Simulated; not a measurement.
Reaction (ligand exchange at a B–C bond): `BCBF` + `C=N` → `C=NBF` + `BC`

Gas-phase electronic energies from the program, PBE0-D4/def2-TZVP geometries. CCSD(T)/CBS adds triple-zeta CCSD(T) − MP2 to the extrapolated MP2 energy (def2 sets, frozen cores). This one scheme is used for every species. Functionals use def2-TZVPP. HSE06 is defined as in plane-wave codes. Each species was taken in one conformer, which may not be the lowest.

**Question.** Is it downhill or uphill in electronic energy at CCSD(T)/CBS, and by how much? (An estimate is asked.)

**Answer.** The calculation gave: Downhill: ΔE = -62.2 kJ/mol.

**Question.** What do these levels give: LDA (SPW92), PBE-D4, B97M-V, HSE06-D4, B2PLYP, PBE-QIDH, PBE, r2SCAN, r2SCANh, MP2/def2-SVP, MP2/def2-QZVPP, SCS-MP2/def2-QZVPP? (Best estimate.)

**Answer.** The program gave: LDA (SPW92) -83.3, PBE-D4 -73.7, B97M-V -71.4, HSE06-D4 -70.9, B2PLYP -72.0, PBE-QIDH -66.0, PBE -74.5, r2SCAN -73.7, r2SCANh -72.8, MP2/def2-SVP -73.8, MP2/def2-QZVPP -64.2, SCS-MP2/def2-QZVPP -64.3 kJ/mol.

**Question.** What do rigid-rotor, harmonic-oscillator terms from PBE0-D4/def2-TZVP frequencies (298.15 K, 1 bar) make of the CCSD(T)/CBS value? (Estimate.)

**Answer.** Computed: ΔZPE = -2.8 kJ/mol, ΔH = -64.5 kJ/mol, ΔS = 8 J/(mol·K), ΔG = -66.7 kJ/mol.

Largest T1 diagnostic among the species: 0.014.

Leaving LDA and LC-ωPBE aside and taking each functional with its dispersion term where it has one, the values, not all of them listed here, spread over 13.8 kJ/mol, from BLYP-D4 to ωB97X-V. LDA lies −8.8 kJ/mol from PBE without D4. In def2-TZVPP, CCSD(T) changes the Hartree–Fock value by +6.8 kJ/mol (the triples alone add +0.6 kJ/mol) and MP2 changes it by +4.4 kJ/mol. From PBE to PBE0 (25 % exact exchange), in def2-TZVPP and without D4, ΔE moves by +3.2 kJ/mol.

Wall times of runs on species here (5 to 9 atoms): CCSD(T)/def2-SVP single point (4 runs), 0.6 to 2.5 s each; PBE-D4/def2-TZVPP single point (4 runs), 1.2 to 2.3 s each; LC-wPBE/def2-TZVPP single point (3 runs), 1.5 to 2.2 s each; MP2/def2-QZVPP single point (2 runs), 12 to 15 s each; PBE0-D4/def2-TZVP relaxation (4 runs), 8.5 to 33 s each; PBE0-D4/def2-TZVP vibrational analysis (4 runs), 11 to 83 s each. They ran on 2 threads of Arm Neoverse V1 or Arm Neoverse V2 (where recorded). Some hosts were shared, and the program was a development build.
